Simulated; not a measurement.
Results of a calculation; reference values are marked as such.
Species: Be. Configuration: [He] 2s2. Code: a radial shooting solver on a logarithmic mesh with Libxc functionals. Model: Dirac Kohn-Sham, AM05, spin-unpolarised, spherical densities, point nucleus.

Normalised radial functions P(r) = r R(r) (large component), r in bohr:

r	2s1/2	2p3/2
0.03002	0.0775	0.0013
0.03725	0.0933	0.0019
0.04661	0.1124	0.0030
0.05784	0.1332	0.0045
0.07179	0.1561	0.0067
0.0891	0.1802	0.0100
0.1115	0.2051	0.0149
0.1383	0.2269	0.0219
0.1717	0.2433	0.0318
0.2148	0.2502	0.0462
0.2666	0.2419	0.0653
0.3309	0.2136	0.0908
0.4106	0.1601	0.1239
0.5137	0.0748	0.1670
0.6376	-0.0359	0.2173
0.7913	-0.1689	0.2751
0.9821	-0.3127	0.3383
1.229	-0.4567	0.4070
1.525	-0.5694	0.4698
1.893	-0.6306	0.5161
2.349	-0.6224	0.5324
2.939	-0.5398	0.5075
3.647	-0.4110	0.4438
4.527	-0.2701	0.3526
5.663	-0.1466	0.2483
7.028	-0.0668	0.1563
8.723	-0.0241	0.0852
10.83	-0.0066	0.0391

2s1/2: eigenvalue -5.526 eV, 1 radial node at r = 0.598 bohr, <r> = 2.62 bohr, 90 % of the charge inside 4.15 bohr. 2p3/2 (empty): eigenvalue -1.955 eV, 0 radial nodes, <r> = 3.24 bohr, 90 % of the charge inside 5.50 bohr.

Timing: the run behind this took 0.05 s of wall time on one thread (processor not recorded).
